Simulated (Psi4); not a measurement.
Psi4 input (wB97X-D/6-31G*):

```
memory 1500 MB

molecule {
1 1
N     0.31261500    1.25451100   -0.39641500
H     0.18725900    0.25330700   -0.16296100
H    -0.50712000    1.58855500   -0.90975800
H     1.14800800    1.37990100   -0.97317100
F    -0.35123800   -1.28732500    0.42712000
H    -0.26783100   -2.21185700    0.50966500
H     0.41252300    1.79444500    0.46704500
symmetry c1
no_reorient
no_com
}

set {
  basis 6-31G*
  reference rks
  scf_type pk
  dft_radial_points 99
  dft_spherical_points 590
  e_convergence 1e-8
  d_convergence 1e-7
  maxiter 150
}

e = energy('wb97x-d')
print_out(f'\nFINAL {e:.10f} DIPOLE {variable("CURRENT DIPOLE")[0]:.6f} {variable("CURRENT DIPOLE")[1]:.6f} {variable("CURRENT DIPOLE")[2]:.6f}\n')
```

Output:

```
   => Loading Basis Set <=

    Name: 6-31G*
    Role: ORBITAL
    Keyword: BASIS
    atoms 1        entry N          line   128 file 6-31gs.gbs
    atoms 2-4, 6-7 entry H          line    44 file 6-31gs.gbs
    atoms 5        entry F          line   162 file 6-31gs.gbs

   => WB97X-D: Empirical Dispersion <=

    Chai and Head-Gordon Dispersion Correction
    Chai, J.-D.; Head-Gordon, M. (2010), J. Chem. Phys., 132: 6615-6620

        s6 =       1.000000

         ---------------------------------------------------------
                                   SCF
               by Justin Turney, Rob Parrish, Andy Simmonett
                          and Daniel G. A. Smith
                              RKS Reference
         ---------------------------------------------------------

  ==> Geometry <==

    Molecular point group: c1
    Full point group: C1

    Geometry (in Angstrom), charge = 1, multiplicity = 1:

       Center              X                  Y                   Z               Mass
    ------------   -----------------  -----------------  -----------------  -----------------
         N            0.312615000000     1.254511000000    -0.396415000000    14.003074004430
         H            0.187259000000     0.253307000000    -0.162961000000     1.007825032230
         H           -0.507120000000     1.588555000000    -0.909758000000     1.007825032230
         H            1.148008000000     1.379901000000    -0.973171000000     1.007825032230
         F           -0.351238000000    -1.287325000000     0.427120000000    18.998403162730
         H           -0.267831000000    -2.211857000000     0.509665000000     1.007825032230
         H            0.412523000000     1.794445000000     0.467045000000     1.007825032230

  Running in c1 symmetry.

  Rotational constants: A =      5.75335  B =      0.21546  C =      0.21512 [cm^-1]
  Rotational constants: A = 172481.21753  B =   6459.34232  C =   6449.07612 [MHz]
  Nuclear repulsion =   42.324521466545107

  Charge       = 1
  Multiplicity = 1
  Electrons    = 20
  Nalpha       = 10
  Nbeta        = 10

  ==> Algorithm <==

  SCF Algorithm Type is PK.
  DIIS enabled.
  MOM disabled.
  Fractional occupation disabled.
  Guess Type is SAD.
  Energy threshold   = 1.00e-08
  Density threshold  = 1.00e-07
  Integral threshold = 1.00e-12

  ==> Primary Basis <==

  Basis Set: 6-31G*
    Blend: 6-31G*
    Number of shells: 22
    Number of basis functions: 40
    Number of Cartesian functions: 40
    Spherical Harmonics?: false
    Max angular momentum: 2

  ==> DFT Potential <==

   => LibXC <=

    Version 7.1.2
    S. Lehtola, C. Steigemann, M. J. T. Oliveira, and M. A. L. Marques,  SoftwareX 7, 1–5 (2018) (10.1016/j.softx.2017.11.002)

   => Composite Functional: WB97X-D <=

    wB97X-D Hyb-GGA Exchange-Correlation Functional

    J.-D. Chai and M. Head-Gordon,  Phys. Chem. Chem. Phys. 10, 6615–6620 (2008) (10.1039/B810189B)

    Deriv               =              1
    GGA                 =           TRUE
    Meta                =          FALSE

    Exchange Hybrid     =           TRUE
    MP2 Hybrid          =          FALSE

   => Exchange-Correlation Functionals <=

    1.0000   wB97X-D range-separated functional

   => Exact (HF) Exchange <=

    0.7780            HF,LR [omega = 0.2000]
    0.2220               HF

   => LibXC Density Thresholds  <==

    XC_HYB_GGA_XC_WB97X_D:  1.00E-14

   => Molecular Quadrature <=

    Radial Scheme          =       TREUTLER
    Pruning Scheme         =           NONE
    Nuclear Scheme         =       TREUTLER

    Blocking Scheme        =         OCTREE
    BS radius alpha        =              1
    Pruning alpha          =              1
    Radial Points          =             99
    Spherical Points       =            590
    Total Points           =         391124
    Total Blocks           =           2823
    Max Points             =            256
    Max Functions          =             40
    Weights Tolerance      =       1.00E-15

  ==> Integral Setup <==

  Using in-core PK algorithm.
   Calculation information:
      Number of atoms:                   7
      Number of AO shells:              22
      Number of primitives:             50
      Number of atomic orbitals:        40
      Number of basis functions:        40

      Integral cutoff                 1.00e-12
      Number of threads:                 1

  Performing in-core PK
  Using 1009830 doubles for integral storage.
  We computed 30428 shell quartets total.
  Whereas there are 32131 unique shell quartets.

  Computing range-separated integrals for PK
  We computed 30428 wK shell quartets total.
  Whereas there are 32131 wK unique shell quartets.

  ==> DiskJK: Disk-Based J/K Matrices <==

    J tasked:                  Yes
    K tasked:                  Yes
    wK tasked:                 Yes
    Omega:               2.000E-01
    Schwarz Cutoff:          1E-12


  Cached 100.0% of DFT collocation blocks in 0.376 [GiB].

  Minimum eigenvalue in the overlap matrix is 8.5447165473E-03.
  Reciprocal condition number of the overlap matrix is 1.4930745432E-03.
    Using symmetric orthogonalization.

  ==> Pre-Iterations <==

  SCF Guess: Superposition of Atomic Densities via on-the-fly atomic UHF (no occupation information).

   -------------------------
    Irrep   Nso     Nmo
   -------------------------
     A         40      40
   -------------------------
    Total      40      40
   -------------------------

  ==> Iterations <==

                        Total Energy        Delta E     RMS |[F,P]|

   @RKS iter SAD:  -157.06710585938652   -1.57067e+02   0.00000e+00
   @RKS iter   1:  -157.21787355996875   -1.50768e-01   1.16908e-02 DIIS/ADIIS
   @RKS iter   2:  -157.24519103385117   -2.73175e-02   1.03040e-02 DIIS/ADIIS
   @RKS iter   3:  -157.30046867702399   -5.52776e-02   6.56575e-04 DIIS/ADIIS
   @RKS iter   4:  -157.30069888299394   -2.30206e-04   3.05621e-04 DIIS/ADIIS
   @RKS iter   5:  -157.30074913213130   -5.02491e-05   4.51412e-05 DIIS
   @RKS iter   6:  -157.30075032149514   -1.18936e-06   4.29675e-06 DIIS
   @RKS iter   7:  -157.30075033981319   -1.83180e-08   4.79006e-07 DIIS
   @RKS iter   8:  -157.30075034017057   -3.57375e-10   1.12439e-07 DIIS
   @RKS iter   9:  -157.30075034019248   -2.19131e-11   2.03541e-08 DIIS
  Energy and wave function converged.

  ==> Post-Iterations <==

   Electrons on quadrature grid:
      Ntotal   =   19.9999999534 ; deviation = -4.659e-08

    Orbital Energies [Eh]
    ---------------------

    Doubly Occupied:

       1A    -25.002055     2A    -14.793167     3A     -1.479521
       4A     -1.317168     5A     -0.894253     6A     -0.884759
       7A     -0.884473     8A     -0.811154     9A     -0.677963
      10A     -0.676456

    Virtual:

      11A     -0.085573    12A     -0.016868    13A     -0.011925
      14A     -0.011347    15A      0.084716    16A      0.454971
      17A      0.457551    18A      0.466521    19A      0.693249
      20A      0.700633    21A      0.708517    22A      0.725158
      23A      0.794161    24A      1.067024    25A      1.073129
      26A      1.075316    27A      1.355529    28A      1.362655
      29A      1.368327    30A      1.501015    31A      1.672779
      32A      1.729092    33A      1.750298    34A      1.758187
      35A      2.119076    36A      2.119419    37A      2.201745
      38A      2.498732    39A      3.547983    40A      3.894009

    Final Occupation by Irrep:
              A
    DOCC [    10 ]
    NA   [    10 ]
    NB   [    10 ]

  @RKS Final Energy:  -157.30075034019248

   => Energetics <=

    Nuclear Repulsion Energy =             42.3245214665451073
    One-Electron Energy =                -295.4425658748245951
    Two-Electron Energy =                 109.0139670842367821
    DFT Exchange-Correlation Energy =     -13.1956730866936827
    Empirical Dispersion Energy =          -0.0009999294560822
    VV10 Nonlocal Energy =                  0.0000000000000000
    Total Energy =                       -157.3007503401924794

Computation Completed

Properties will be evaluated at   0.000000,   0.000000,   0.000000 [a0]

Properties computed using the SCF density matrix

 Multipole Moments:

 ------------------------------------------------------------------------------------
     Multipole            Electronic (a.u.)      Nuclear  (a.u.)        Total (a.u.)
 ------------------------------------------------------------------------------------

 L = 1.  Multiply by 2.5417464519 to convert [e a0] to [Debye]
 Dipole X            :          0.5753409            0.0000038            0.5753447
 Dipole Y            :          1.2599526            0.0000057            1.2599582
 Dipole Z            :         -0.5727105           -0.0000094           -0.5727199
 Magnitude           :                                                    1.4988410

 ------------------------------------------------------------------------------------

FINAL -157.3007503402 DIPOLE 0.575345 1.259958 -0.572720

*** Psi4 exiting successfully. Buy a developer a beer!
```

The dipole moment of an ion depends on the origin.

The geometry given is a B3LYP-D3(BJ)/def2-TZVP minimum.
